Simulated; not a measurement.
`[CH3][Al]([OH])[AlH2]` + CH₄ → `[CH3][Al]([CH3])[OH]` + `[AlH3]` at 600 K and 1 bar (formal exchange of groups at the Al–Al bond).

Isolated molecules relaxed with PBE0-D4/def2-TZVP; ΔE leaves out vibrations. CCSD(T)/CBS adds triple-zeta CCSD(T) − MP2 to the extrapolated MP2 energy (def2 sets, frozen cores). This one scheme is used for every species. Each species was taken in one conformer, which may not be the lowest.

```
                species  CCSD(T)/CBS energy (Eh)  H − E (kJ/mol)  S (J/(mol·K))
`[CH3][Al]([OH])[AlH2]`               -600.90874           231.8          479.2
                    CH₄                -40.46206           140.4          215.7
 `[CH3][Al]([CH3])[OH]`               -397.58789           286.6          459.6
               `[AlH3]`               -243.78045            74.2          242.3
```

H − E and S are ideal-gas, rigid-rotor, harmonic terms from PBE0-D4/def2-TZVP, for one conformer and one mirror image of each species. 1 Eh = 2625.50 kJ/mol, R = 8.31446 J/(mol·K).

Problem. By hand: ΔE, ΔH, ΔS and ΔG.

Solution. ΔE = (-397.58789) + (-243.78045) − (-600.90874) − (-40.46206) = 0.00246 Eh = 6.5 kJ/mol. Δ(H − E) = 286.6 + 74.2 − 231.8 − 140.4 = -11.4, so ΔH = -4.9 kJ/mol. ΔS = 459.6 + 242.3 − 479.2 − 215.7 = 7.0 J/(mol·K). ΔG = -4.9 − 600 × (7.0)/1000 = -9.1 kJ/mol.

Problem. By hand: the equilibrium constant, and the temperature at which ΔG would vanish if ΔH and ΔS stayed fixed.

Solution. log₁₀ K = −ΔG/(RT ln 10) = 0.8. ΔH and −TΔS have one sign here, so there is no such temperature. One of them is within its doubt of zero, so this could turn.

TΔS isn't small against ΔH here. A doubt of 5 kJ/mol in ΔE shifts log₁₀ K by 0.4 here. Other conformers and mirror images would add mixing entropy, several J/(mol·K) or more a flexible species. Modes under 60 cm⁻¹, often nearly free rotors, make the harmonic entropy too high. These are equilibria of isolated gas molecules and say nothing of rates. Largest T1 diagnostic: 0.012 (customary marks: 0.02 for closed shells, 0.045 for open ones).

Wall-clock times of runs on species here (4 to 11 atoms): PBE0-D4/def2-TZVP relaxation (4 runs), 0.85 s to 3.6 min each; PBE0-D4/def2-TZVP vibrational analysis (4 runs), 1.7 s to 4.7 min each. They ran on 2 threads of Arm Neoverse V1 (where recorded). Some hosts were shared with other jobs. The program was a development build.
